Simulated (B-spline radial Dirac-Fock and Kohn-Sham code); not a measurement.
**The M5 (3d5/2) hole of francium ions: width and yield against charge**

Model: independent-particle radiative and Coulomb Auger rates from relativistic LDA hole-state orbitals, with Dirac-Fock energies. Program: a radial B-spline solver. Tabulated ground configurations, configuration averages; single configurations, so decays that open only by mixing (as 1s 2s² with 1s 2p² in Be-like ions) are missing and such tiny yields are far too low.

```
 ion           configuration  radiative (eV)  non-radiative (eV)   yield
  Fr                [Rn] 7s1           0.115                3.06  0.0361
 Fr⁺  [Xe] 4f14 5d10 6s2 6p6           0.115                3.06  0.0361
Fr²⁺  [Xe] 4f14 5d10 6s2 6p5           0.115                3.06  0.0361
Fr³⁺  [Xe] 4f14 5d10 6s2 6p4           0.115                3.06  0.0361
Fr⁴⁺  [Xe] 4f14 5d10 6s2 6p3           0.115                3.06  0.0361
Fr⁵⁺  [Xe] 4f14 5d10 6s2 6p2           0.115                3.06  0.0361
Fr⁶⁺  [Xe] 4f14 5d10 6s2 6p1           0.115                3.07  0.0360
Fr⁷⁺      [Xe] 4f14 5d10 6s2           0.115                3.07  0.0360
```

Values without a named source are computed, but for edge energies of neutral atoms, which are taken from tables.
